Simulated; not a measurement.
`OC#C[SiH3]` + `CO[SiH](O)Br` → `CO[SiH](Br)O[SiH3]` + `C#CO`  (ligand exchange at the Si–C bond)

Calculated with an electronic-structure code (gas phase, PBE0-D4/def2-TZVP geometries, no zero-point term in ΔE). CCSD(T)/CBS is the MP2 limit (def2-TZVPP, def2-QZVPP) plus CCSD(T) − MP2 in def2-TZVPP, frozen cores. This one scheme is used for every species. DFT in def2-TZVPP. B3LYP here is the variant with VWN-RPA as its local correlation; programs differ in this. For Br outer-core shells are correlated without core-valence functions, which leaves a few kJ/mol of doubt a bond. Scalar relativity is left out up to krypton. One conformer a species, not always the lowest.

```
             level  ΔE (kcal/mol)  difference from CCSD(T)/CBS
            PBE-D4          -10.3                          4.0
         r2SCAN-D4          -12.2                          2.1
           PBE0-D4          -11.8                          2.5
          B3LYP-D4          -14.5                         -0.2
            B2PLYP          -13.7                          0.6
               PBE           -9.4                          4.9
            r2SCAN          -11.9                          2.4
             B3LYP          -13.1                          1.2
     HF/def2-TZVPP          -17.3                         -3.0
    MP2/def2-TZVPP          -13.7                          0.6
SCS-MP2/def2-TZVPP          -14.5                         -0.2
   CCSD/def2-TZVPP          -14.8                         -0.5
CCSD(T)/def2-TZVPP          -14.0                          0.3
     HF/def2-QZVPP          -17.8                         -3.5
SCS-MP2/def2-QZVPP          -14.8                         -0.5
      HF/CBS(def2)          -17.9                         -3.6
       CCSD(T)/CBS          -14.3                            0
```

Largest T1 diagnostic among the species: 0.013.

From PBE to PBE0 (25 % exact exchange), in def2-TZVPP and without D4, ΔE moves by −1.6 kcal/mol. In def2-TZVPP, CCSD(T) changes the Hartree–Fock value by +3.3 kcal/mol (the triples alone add +0.8 kcal/mol) and MP2 changes it by +3.6 kcal/mol.

CCSD(T)/CBS has its own doubt, a few kJ/mol and more with outer-core shells, so smaller differences from it don't rank the levels.

Wall times of runs on species here (5 to 13 atoms): PBE-D4/def2-TZVPP single point (4 runs), 0.5 to 8 s each on 2 to 4 threads, plus one NVIDIA H100 GPU for one of the runs; r2SCAN-D4/def2-TZVPP single point (4 runs), 1 to 8.5 s each on 2 to 4 threads, plus one NVIDIA H100 GPU for one of the runs; CCSD(T)/def2-TZVPP single point (4 runs), 2.7 to 41 s each on 2 to 4 threads, plus one NVIDIA H100 GPU for 2 of the runs; PBE0-D4/def2-TZVP vibrational analysis (2 runs), 10 to 81 s each on 4 threads. They ran on AMD EPYC 7R13 or Arm Neoverse V2 (where recorded). Some hosts and some GPUs were shared, and the program was a development build.
